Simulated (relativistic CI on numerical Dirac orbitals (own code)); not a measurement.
## Line list: Forbidden lines, Ac31+

Calculated at this level of theory: Dirac-Coulomb-Breit CI, KLI orbitals optimised for each configuration, model QED (radiative potential, 1s self-energy scaled to tabulated hydrogen-like ionisation energies), unscaled Slater integrals (own radial code, finite nucleus).

Configurations in the expansion (outside the closed core [Ar] 3d10): 4s2 4p6 4d10 4f12, 4s2 4p6 4d10 4f11 5s, 4s2 4p6 4d9 4f13, 4s2 4p6 4d10 4f10 5s2, 4s2 4p6 4d10 4f11 5p, 4s2 4p6 4d8 4f14, 4s2 4p6 4d10 4f10 5s 5p, 4s2 4p6 4d10 4f10 5p2, 4s2 4p6 4d10 4f11 5d, 4s2 4p5 4d10 4f13, 4s2 4p6 4d10 4f10 5s 5d, 4s2 4p6 4d9 4f11 5s2, 4s2 4p6 4d9 4f12 5s, 4s2 4p6 4d10 4f11 5f, 4s 4p6 4d10 4f13, 4s2 4p6 4d10 4f11 6s, 4s2 4p6 4d9 4f12 5p, 4s2 4p4 4d10 4f14, 4s2 4p6 4d8 4f13 5s, 4s2 4p6 4d10 4f11 6p, 4s2 4p6 4d10 4f11 5g, 4s2 4p6 4d10 4f11 6d, 4s2 4p5 4d9 4f14, 4s2 4p6 4d10 4f11 7s, 4s2 4p6 4d8 4f13 5d, 4s2 4p5 4d10 4f12 5s, 4p6 4d10 4f14, 4s 4p6 4d9 4f14, 4s 4p6 4d10 4f12 5s, 4s2 4p4 4d10 4f13 5s, 4s 4p5 4d10 4f14, 4s 4p5 4d10 4f13 5s, 4s 4p6 4d10 4f12 6s. Levels of other configurations are missing.

```csv
λ vac (nm),Lower,Upper,Type,A (s⁻¹),log gf
71.295,4s2 4p6 4d10 4f12 3H_6 [1],4s2 4p6 4d10 4f12 1I_6 [9],M1,3.05e+03,-5.52
74.980,4s2 4p6 4d10 4f12 3P_1 [10],4s2 4p6 4d10 4f12 1S_0 [13],M1,3.52e+04,-5.53
80.339,4s2 4p6 4d10 4f11 5s 5I°_8 [14],4s2 4p6 4d10 4f11 5s 3K°_8 [35],M1,7.08e+03,-4.93
84.711,4s2 4p6 4d10 4f11 5s 3F°_4 [76],4s2 4p6 4d10 4f11 5s 3F°_3 [93],M1,1.60e+04,-4.92
85.495,4s2 4p6 4d10 4f11 5s 3K°_8 [35],4s2 4p6 4d10 4f11 5s 1L°_8 [75],M1,6.01e+03,-4.95
90.664,4s2 4p6 4d10 4f11 5s 5G°_5 [38],4s2 4p6 4d10 4f11 5s 3F°_4 [76],M1,1.47e+04,-4.79
93.342,4s2 4p6 4d10 4f11 5s 3K°_7 [37],4s2 4p6 4d10 4f11 5s 3L°_7 [73],M1,5.48e+03,-4.97
95.519,4s2 4p6 4d10 4f12 3F_3 [6],4s2 4p6 4d10 4f12 1D_2 [12],M1,1.09e+04,-5.13
108.28,4s2 4p6 4d10 4f11 5s 3K°_8 [35],4s2 4p6 4d10 4f11 5s 3I°_7 [68],M1,5.04e+03,-4.88
122.31,4s2 4p6 4d10 4f12 3H_5 [4],4s2 4p6 4d10 4f12 3H_4 [11],M1,1.14e+04,-4.64
131.05,4s2 4p6 4d10 4f11 5s 5F°_5 [27],4s2 4p6 4d10 4f11 5s 3I°_5 [59],M1,5.48e+03,-4.81
131.43,4s2 4p6 4d10 4f12 3F_4 [2],4s2 4p6 4d10 4f12 3F_3 [6],M1,6.84e+03,-4.91
135.78,4s2 4p6 4d10 4f11 5s 5I°_8 [14],4s2 4p6 4d10 4f11 5s 5I°_7 [22],M1,1.07e+04,-4.35
136.01,4s2 4p6 4d10 4f12 1D_2 [3],4s2 4p6 4d10 4f12 3P_2 [8],M1,5.09e+03,-5.15
138.58,4s2 4p6 4d10 4f12 3F_4 [2],4s2 4p6 4d10 4f12 3F_4 [5],M1,3.87e+03,-5.00
141.30,4s2 4p6 4d10 4f12 3H_6 [1],4s2 4p6 4d10 4f12 3H_5 [4],M1,9.03e+03,-4.53
144.23,4s2 4p6 4d10 4f11 5s 5G°_6 [29],4s2 4p6 4d10 4f11 5s 3I°_5 [59],M1,5.81e+03,-4.70
146.23,4s2 4p6 4d10 4f12 3F_4 [5],4s2 4p6 4d10 4f12 3H_4 [11],M1,2.52e+03,-5.14
148.30,4s2 4p6 4d10 4f12 3P_2 [8],4s2 4p6 4d10 4f12 1D_2 [12],M1,4.48e+03,-5.13
160.09,4s2 4p6 4d10 4f11 5s 3I°_7 [15],4s2 4p6 4d10 4f11 5s 5I°_6 [23],M1,9.42e+03,-4.33
```

Terms are leading LS components. Brackets give the number of a level in order of energy, since labels repeat. The list gives strong lines, with weight on those to low levels, among the lowest 400 of 9956 levels, so that lines to higher ones, which can be the strongest, are missing. Levels whose partners in the same complex of configurations lie outside the list can be far off, and so can their lines. Rates are taken at the computed energies, electric ones in the length gauge.

At this charge energies of transitions that change n are usually good to better than 1 %, and those within a shell (Δn = 0) to a few per cent. Terms inside the open d or f shell come out 10 to 20 % too wide with unscaled integrals.

LS names give the leading component of a level, which can be under half, so a name can repeat, a term be missing and a line seem to break the LS rules.

Run time: the run behind this took 53 s of wall time on one thread (processor not recorded).
